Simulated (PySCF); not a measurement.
Consider `CCC1=C([N]C=O)CC1` (C7H10NO•, doublet). Atom numbers as in the mapped SMILES `[CH3:1][CH2:2][C:3]1=[C:4]([N:5][CH:6]=[O:7])[CH2:8][CH2:9]1`.

These are calculated values, ωB97X-D3(BJ)/ma-def2-SVP in PySCF (grid level 2) at geometries from GFN2-xTB. Zero-point and thermal terms (298.15 K, 1 bar) come from unscaled GFN2-xTB harmonic frequencies, with soft modes damped to free rotors in the entropy.

(1) What are the vertical and the adiabatic ionisation energy for forming the singlet cation?

(2) What are the vertical and the adiabatic ionisation energy for forming the triplet cation?

(3) Where does the unpaired spin of the relaxed triplet cation sit?

(4) What are the vertical and the adiabatic electron affinity for forming the singlet anion?

(5) Which spin state does oxidation lead to?

Results:

(1) 8.53 eV vertical and 8.31 eV adiabatic, the latter with zero-point energy.

(2) 9.29 eV vertical and 8.94 eV adiabatic, the latter with zero-point energy.

(3) N5 (nitrogen) 0.92, C3 (alkene carbon) 0.57, O7 (amide oxygen) 0.29, C4 (alkene carbon) 0.08 (intrinsic atomic orbital populations).

(4) 1.84 eV vertical and 2.31 eV adiabatic, the latter with zero-point energy.

(5) The singlet, 0.63 eV below the triplet.

Note: ma-def2-SVP is a small basis, whose errors can reach tens of kJ/mol.

Timing: a run of the PySCF calculation behind this (19 atoms in its input) needed 8.7 min on one thread of Intel Xeon Platinum 8375C, with a peak memory of 0.77 GiB. The host was shared with other jobs.
